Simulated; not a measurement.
## A basis-limit estimate, worked out

An elementary step of CH6ClOSi (charge -1), singlet ([CH₆ClOSi ([OH][SiH3][CH2][Cl])]⁻ → [CH₆OSi ([OH][CH2][SiH3]) + Cl]⁻; Cl–C, Si–O broken or loosened, C–O formed or tightened). “Start” and “end” are the PBE0-D4/def2-TZVPD structures reached by relaxing down either side of its saddle point, with the molecules still in contact.

Basis: def2-TZVPPD and def2-QZVPPD; cores frozen in the correlated methods.

Energies in eV:

| quantity | end | start |
| --- | --- | --- |
| Hartree–Fock, triple zeta (X = 3) | -23531.77417 | -23530.84552 |
| Hartree–Fock, quadruple zeta (X = 4) | -23532.48029 | -23531.56706 |
| MP2 correlation, X = 3 | -21.07161 | -21.33764 |
| MP2 correlation, X = 4 | -22.67252 | -22.93608 |
| CCSD(T) correlation, X = 3 | -23.29319 | -23.52542 |

(1) Work out the step energy at the basis limit: extrapolate Hartree–Fock as E(X) = E∞ + A exp(−7.88 √X) and the MP2 correlation as E(X) = E∞ + B X^−2.97 (the exponents that Neese and Valeev fitted for def2-TZVPP and QZVPP, reused here for the diffuse sets), then add CCSD(T) − MP2 in triple zeta.

T1 diagnostic: at most 0.018.

Results:

(1) Each step is linear, so take the differences first (end − start): Hartree–Fock -0.92865 (X = 3) and -0.91323 (X = 4); MP2 correlation 0.26603 and 0.26356; CCSD(T) correlation 0.23223.
Two points give E∞ = E(4) + w [E(4) − E(3)], with w = 1/(exp(7.88 (2 − √3)) − 1) = 0.1377 for Hartree–Fock and w = 1/((4/3)^2.97 − 1) = 0.7407 for the correlation.
Hartree–Fock: -0.91323 + 0.1377 × 0.01542 = -0.9111 eV.
MP2 correlation: 0.26356 + 0.7407 × (-0.00247) = 0.2617 eV.
CCSD(T) − MP2: 0.23223 − 0.26603 = -0.0338 eV.
Sum: -0.9111 + 0.2617 + (-0.0338) = -0.6832 eV, or -15.75 kcal/mol. Plain CCSD(T) in triple zeta gives -0.6964 eV, so the larger basis shifts the result by 0.0132 eV.

Labels in which every atom is bracketed show which atoms are joined, not bond orders.

For scale, one of the runs: CCSD(T)/def2-TZVPPD, 278 basis functions, launched by `dft run in.yaml --threads 8 --pin off --events-out ev --progress --plain --max-ram 19148MiB`. The run took 50 s on 8 CPU threads of a Oxide Virtual Turin-like (shared host), with 7.5 GiB of host memory at its peak.
